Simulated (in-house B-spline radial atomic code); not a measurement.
Configurations of the bohrium ion Bh²⁺, with energies counted from [Rn] 5f14 (6d3/2)4 7s1. Method: Dirac-Hartree-Fock, average of each configuration as written, Fermi nucleus of rms radius 5.97332 fm. Calculated with a B-spline radial code for spherical atoms. Energies include first-order Breit, QED and recoil terms.

Occupations are held fixed; configurations that lie above the ionisation limit could autoionise.

| configuration | E - E(ref) (eV) | highest orbital | its <r> (bohr) |
| --- | --- | --- | --- |
| [Rn] 5f14 (6d3/2)1 (6d5/2)3 7s1 | 5.1556 | 7s1/2 | 2.641 |
| [Rn] 5f14 (6d3/2)2 (6d5/2)2 (7p1/2)1 | 9.968 | 7p1/2 | 3.152 |
| [Rn] 5f14 (6d3/2)3 7s1 (8f7/2)1 | 22.775 | 8f7/2 | 15.44 |
| [Xe] 4f14 5d10 5f14 6s2 (6p1/2)2 (6p3/2)3 (6d5/2)4 7s1 (9f5/2)1 | 68.89 | 9f5/2 | 21.64 |
| [Xe] 4f14 5d10 5f14 6s2 (6p1/2)1 (6p3/2)4 (6d3/2)2 (6d5/2)2 7s1 (11g9/2)1 | 95.637 | 11g9/2 | 56.97 |

**Question.** Order these further configurations by energy, lowest first.
A. [Xe] 4f14 5d10 5f14 6s2 (6p1/2)1 (6p3/2)4 (6d3/2)3 (6d5/2)1 7s1 (9g7/2)1
B. [Rn] 5f14 (5g9/2)1 (6d3/2)2 (6d5/2)2
C. [Rn] 5f14 (6d3/2)1 (6d5/2)2 7s1 (11p1/2)1
D. [Xe] 4f14 5d10 5f14 6s2 (6p1/2)2 (6p3/2)3 (6d3/2)1 (6d5/2)3 7s1 (10p1/2)1
E. [Rn] 5f14 (6d3/2)3 (6d5/2)1 7s1

**Answer.** E (1.9504 eV), B (23.895 eV), C (27.337 eV), D (65.554 eV), A (93.881 eV).

**Question.** How far above the reference does [Rn] 5f14 (6d5/2)3 7s1 (10p1/2)1 lie?

**Answer.** 27.811 eV; its least bound orbital is 10p1/2 with <r> = 15.78 bohr.

Cost: 12 timed runs behind this took 2 to 7.1 s of wall time each (median 2.1 s), on one thread (processor not recorded).
